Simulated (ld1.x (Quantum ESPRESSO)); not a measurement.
# Building the RRKJ potential for Pt (PBE, scalar-relativistic).

```json
{
 "Element": "Pt (Z = 78)",
 "Generator": "ld1.x (Quantum ESPRESSO) 7.5",
 "Type": "norm-conserving RRKJ (Kleinman–Bylander form)",
 "Functional": "PBE",
 "Relativity": "scalar-relativistic",
 "Frozen core": "[Kr] 4d10 4f14 5s2",
 "Valence charge": "16",
 "Reference configuration": "5p6 5d8.5 6s0 6p0 (charge +1.5)",
 "Partial waves": "5p (bound): rc 1.60 bohr; 5d (bound): rc 1.25 bohr; 6s (bound, empty): rc 2.25 bohr",
 "Local potential": "the s channel",
 "Core correction": "Bessel-smoothed model core inside 0.85 bohr",
 "rho0": "0.01"
}
```

All-electron outer shells of the reference configuration (PBE, scalar-relativistic, ld1.x):

```tsv
shell	level (eV)	outermost node (bohr)	outermost maximum (bohr)
4f	-84.45	–	0.38
5p	-70.37	0.53	0.98
5d	-19.91	0.57	1.26
6s	-17.37	1.14	2.24
6p	-10.35	1.34	2.91
```

Results:

| Quantity | Value |
| --- | --- |
| Cutoffs needed | 110 Ry and 160 Ry (the cutoffs (Ry, on a coarse ladder) from which the occupation-weighted sum of valence levels, in a spherical-Bessel basis at the reference potential, stays within 10 and 1 mRy of its value at 400 Ry) |
| Ghost test | no extra level below or beside the all-electron valence levels (p, d, s, f tested) (spherical-Bessel basis up to 400 Ry, 20 bohr box) |
| Largest excitation error | -600 meV (all-electron minus pseudo) for 5p6 5d8 6s1 6p1, out of 7 test configurations |

Generation and tests took about 2.5 s on one core of a shared server CPU.
